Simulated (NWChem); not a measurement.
Species: GaH4OCl; SMILES of its parts O.[Cl][GaH2]

```xyz
7

Ga     0.5319    -0.5054     0.0051
H      0.8906    -1.0379    -1.4246
H      1.0556    -0.9929     1.3905
Cl    -0.1361     1.6141     0.0014
O     -1.5449    -1.0284     0.0645
H     -1.8930    -0.1188     0.1062
H     -1.8675    -1.3957    -0.7694
```
Atoms are numbered in this order, from 1.

Program: NWChem. Medium grid unless said otherwise, to which SCAN and Minnesota functionals are sensitive. Structure relaxed at the PBE0/def2-SVP level. Level r2SCAN/def2-SVPD: single points from the atomic guess with DIIS by default; each run changes one setting, and all converged runs end within 0.3 mHa of each other. NWChem's automatic level shift, which a small gap switches on, acted in some of these runs.

| setting | SCF iterations |
|---|---|
| defaults | 9 |
| no DIIS, 40 % damping | 16 |
| level shift of 0.5 Ha throughout | 11 |
| DIIS on 20 Fock matrices | 8 |
| core-Hamiltonian guess | 18 |
| occupation smearing of 0.005 Ha | 9 |
